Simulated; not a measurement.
The numbers below are computed, except where a source is named.
All-electron atom: Ds in [Rn] 5f14 6d9 7d1 (a chosen configuration; the ground configuration is not known).

Code: a radial shooting solver on a logarithmic mesh with Libxc functionals. Model: non-relativistic Kohn-Sham, PBEsol, spin-unpolarised, spherical densities, point nucleus; relativity is left out, which matters for an element this heavy.

Energy parts (eV):
| part | energy |
|---|---|
| total | -1067332.44 |
| kinetic | 1067138.64 |
| electron-nucleus | -2530703.80 |
| Hartree | 411934.89 |
| exchange-correlation | -15702.17 |

Orbitals (lengths in bohr, moments of r in powers of bohr; r(max) is where P^2 peaks; r(90%) holds 90 % of the orbital's charge):
| orbital | occ. | eigenvalue (eV) | <r^2> | r(90%) | r(max) |
|---|---|---|---|---|---|
| 1s | 2 | -145561.0 | 0.0002518 | 0.0244 | 0.009124 |
| 2s | 2 | -26184.27 | 0.003816 | 0.0873 | 0.04913 |
| 2p | 6 | -25484.71 | 0.002788 | 0.0773 | 0.03793 |
| 3s | 2 | -7007.818 | 0.02238 | 0.204 | 0.1313 |
| 3p | 6 | -6651.362 | 0.02024 | 0.196 | 0.1226 |
| 3d | 10 | -5984.254 | 0.01506 | 0.175 | 0.09482 |
| 4s | 2 | -1952.007 | 0.09461 | 0.411 | 0.2800 |
| 4p | 6 | -1777.082 | 0.09329 | 0.411 | 0.2754 |
| 4d | 10 | -1448.055 | 0.08876 | 0.408 | 0.2612 |
| 4f | 14 | -984.4767 | 0.07595 | 0.389 | 0.2144 |
| 5s | 2 | -465.8985 | 0.3625 | 0.799 | 0.5498 |
| 5p | 6 | -390.0963 | 0.3823 | 0.825 | 0.5587 |
| 5d | 10 | -252.6178 | 0.4333 | 0.890 | 0.5779 |
| 5f | 14 | -78.3180 | 0.5995 | 1.08 | 0.6209 |
| 6s | 2 | -72.2667 | 1.652 | 1.72 | 1.122 |
| 6p | 6 | -48.1649 | 1.992 | 1.91 | 1.198 |
| 6d | 9 | -11.9423 | 3.833 | 2.76 | 1.463 |
| 7d | 1 | -0.7131 | 129.0 | 15.6 | 9.706 |

The highest occupied level is 7d at -0.713 eV. The electron density at the nucleus is 9.659e+05 e/bohr^3. The density falls to 0.001 e/bohr^3 at r = 4.01 bohr. Virial ratio -V/T = 2.00018. Summed over all electrons, <r^2> = 197.5 bohr^2, which gives a Langevin (diamagnetic) susceptibility term of -156 x 10^-6 cm^3/mol.

Run time: the run behind this took 0.22 s on one thread (processor not recorded).
